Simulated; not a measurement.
Pa LXXIV, 18 electrons, occupied as [Ar].

All-electron calculation, scalar-relativistic Kohn-Sham, LDA (Slater exchange, VWN5 correlation), spin-polarised, spherical densities, finite nucleus; Fermi nuclear charge, rms radius 5.6995 fm. Program: a radial shooting solver on a logarithmic mesh with Libxc functionals.

Energy parts (hartree):
| part | energy |
|---|---|
| total | -20728.2552 |
| kinetic | 25175.5581 |
| electron-nucleus | -47610.3817 |
| Hartree | 1925.0909 |
| exchange-correlation | -218.5225 |

Orbitals (lengths in bohr, moments of r in powers of bohr; r(max) is where P^2 peaks):
| orbital | occ. | eigenvalue (hartree) | r(max) |
|---|---|---|---|
| 1s | 2 | -4376.015 | 0.008297 |
| 2s | 2 | -996.5700 | 0.04900 |
| 2p | 6 | -869.7977 | 0.04165 |
| 3s | 2 | -391.2186 | 0.1341 |
| 3p | 6 | -354.8244 | 0.1349 |

The highest occupied level is 3p at -9655.3 eV. The electron density at the nucleus is 6.244e+06 e/bohr^3 (large components only). Summed over all electrons, <r^2> = 0.2183 bohr^2, which gives a Langevin (diamagnetic) susceptibility term of -0.173 x 10^-6 cm^3/mol. The density falls to 0.001 e/bohr^3 at r = 0.47 bohr.

Cost: the run behind this took 0.1 s on one thread (processor not recorded).
